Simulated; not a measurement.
Results of a calculation; reference values are marked as such.
Q: These are the eigenvalues of the occupied orbitals of an atom or ion with whole-number occupations (hartree). Level of theory: scalar-relativistic Kohn-Sham, SCAN, spin-polarised, spherical densities, finite nucleus; meta-GGA in the generalised Kohn-Sham scheme; Fermi nuclear charge, rms radius of each element as measured or else 0.836 A^(1/3) + 0.57 fm (a radial shooting solver on a logarithmic mesh with Libxc functionals).

| orbital | eigenvalue |
|---|---|
| 1s down | -4043.911 |
| 1s up | -4043.911 |
| 2s up | -751.4658 |
| 2s down | -751.4654 |
| 2p up | -629.1472 |
| 2p down | -629.1468 |
| 3s up | -189.1458 |
| 3s down | -189.1434 |
| 3p up | -154.8363 |
| 3p down | -154.8336 |
| 3d up | -123.8913 |
| 3d down | -123.8887 |
| 4s up | -48.07985 |
| 4s down | -48.07727 |
| 4p up | -36.81621 |
| 4p down | -36.81381 |
| 4d up | -25.05699 |
| 4d down | -25.05409 |
| 4f up | -12.51354 |
| 4f down | -12.50931 |
| 5s up | -10.85138 |
| 5s down | -10.84309 |
| 5p up | -7.43436 |
| 5p down | -7.42181 |
| 5d up | -3.71620 |
| 5d down | -3.69428 |
| 6s up | -2.08842 |
| 6s down | -2.07322 |
| 6p up | -1.27332 |
| 6p down | -1.25269 |
| 6d up | -0.51590 |
| 5f up | -0.50806 |

Which element is it, and in what charge state? The configuration may be excited. Open shells, if any, are filled with parallel spins first.

A: Z = 90, thorium, charge +2: Th2+ in [Rn] 5f1 6d1. The list shows which subshells hold electrons but not how many an open one holds; the 1s level, -4043.9 hartree, gives Z - s = 89.9 by -(Z - s)^2/2, which with screening and relativity narrows Z to a few neighbours, and the depths of the outer levels then fix element, charge and occupations together.

Time and hardware: the run behind this took 0.47 s on one thread (processor not recorded).
